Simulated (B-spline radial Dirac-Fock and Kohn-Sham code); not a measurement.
# Ra 5d3/2: cross section and angular parameters

System: neutral radium in the configuration [Rn] 7s2; threshold 68.00 eV (tabulated edge). Method: Dirac-Hartree-Slater photoionisation with a Latter tail; cross sections with all multipoles, angular parameters from the dipole term and its interference with E2. Computed with a radial atomic solver.

```tsv
hν (eV)	σ (kb)	β	γ	δ
80	5880	0.181	-0.005	-0.003
118	1220	1.402	-0.136	0.004
129	824	1.613	-0.146	0.016
137	630	1.729	-0.124	0.023
197	130	1.342	0.495	-0.037
237	79.9	0.104	0.411	-0.060
285	69.9	-0.700	0.024	0.007
300	70.1	-0.759	-0.046	0.028
400	76.1	-0.426	-0.055	0.085
437	76.9	-0.255	0.004	0.085
568	73.0	0.208	0.162	0.061
593	71.5	0.274	0.179	0.056
798	57.2	0.656	0.210	0.023
814	56.1	0.678	0.207	0.021
839	54.4	0.709	0.202	0.018
879	51.8	0.757	0.193	0.015
1486.9	25.5	1.151	0.018	0.000
2000	15.4	1.286	-0.040	0.007
2500	10.0	1.357	-0.028	0.017
2810	7.88	1.385	0.001	0.023
3070	6.53	1.402	0.035	0.028
3450	5.06	1.419	0.094	0.034
3620	4.53	1.424	0.123	0.037
4310	3.01	1.436	0.252	0.048
5414.7	?	?	?	?
6000	1.31	1.426	0.591	0.071
9251.7	0.395	1.361	1.177	0.112
10300	0.288	1.336	1.338	0.126
```

Q: Give the values at Cr Kα (5414.7 eV).

A: σ = 1.71 kb, β = 1.433, γ = 0.474, δ = 0.063.
